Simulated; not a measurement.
Calculated with an electronic-structure code (gas phase, PBE0-D4/def2-TZVP geometries, no zero-point term in ΔE). CBS: MP2 limit from def2 TZ/QZ plus the TZ coupled-cluster correction, frozen cores. This one scheme is used for every species. DFT in def2-TZVPP. B3LYP here is the variant with VWN-RPA as its local correlation; programs differ in this. For Br outer-core shells are correlated without core-valence functions, which leaves a few kJ/mol of doubt a bond. Scalar relativity is left out up to krypton. Each species was taken in one conformer, which may not be the lowest.

Reaction (substitution at a C–Br bond): `C=C(Cl)Br` + `BS` → `BSC(=C)Cl` + HBr

| level | ΔE (kcal/mol) |
| --- | --- |
| LDA (SPW92) | -6.6 |
| r2SCAN-D4 | -5.0 |
| B3LYP-D4 | -4.7 |
| B2PLYP | -3.8 |
| BLYP | -3.0 |
| B3LYP | -3.4 |
| r2SCANh | -4.8 |
| MP2/CBS(def2) | -4.9 |

What does CCSD(T)/CBS give? (Estimate.)

The program gave: -4.6 kcal/mol. The listed levels differ from it by -2.0, -0.4, -0.1, 0.8, 1.6, 1.2, -0.2, -0.3 kcal/mol.

What do rigid-rotor, harmonic-oscillator terms from PBE0-D4/def2-TZVP frequencies (298.15 K, 1 bar) make of the CCSD(T)/CBS value? (Estimate.)

Computed: ΔZPE = -0.9 kcal/mol, ΔH = -5.0 kcal/mol, ΔS = -15 J/(mol·K), ΔG = -3.9 kcal/mol. Modes under 50 cm⁻¹ make the entropy rough.

Largest T1 diagnostic among the species: 0.015.

Leaving LDA and LC-ωPBE aside and taking each functional with its dispersion term where it has one, the values, not all of them listed here, spread over 1.5 kcal/mol, from revPBE-D4 to B2PLYP. LDA lies −2.4 kcal/mol from PBE without D4. In def2-TZVPP, CCSD(T) changes the Hartree–Fock value by −1.2 kcal/mol (the triples alone add −0.5 kcal/mol) and MP2 changes it by −1.4 kcal/mol.

CCSD(T)/CBS has its own doubt, a few kJ/mol and more with outer-core shells, so smaller differences from it don't rank the levels.

Wall-clock times of runs on species here (2 to 9 atoms): revPBE-D4/def2-TZVPP single point (4 runs), 0.55 to 1.4 s each; LC-wPBE/def2-TZVPP single point (2 runs), 0.55 to 1.8 s each; PBE0-D4/def2-TZVPP single point (4 runs), 0.5 to 3.4 s each; r2SCAN-D4/def2-TZVPP single point (4 runs), 1.1 to 4 s each; PBE0-D4/def2-TZVP relaxation (4 runs), 2.5 to 28 s each; PBE0-D4/def2-TZVP vibrational analysis (4 runs), 3.5 to 94 s each. They ran on 2 to 4 threads of AMD EPYC 7R13 or Intel Xeon Platinum 8259CL (where recorded). Some hosts were shared with other jobs. The program was a development build.
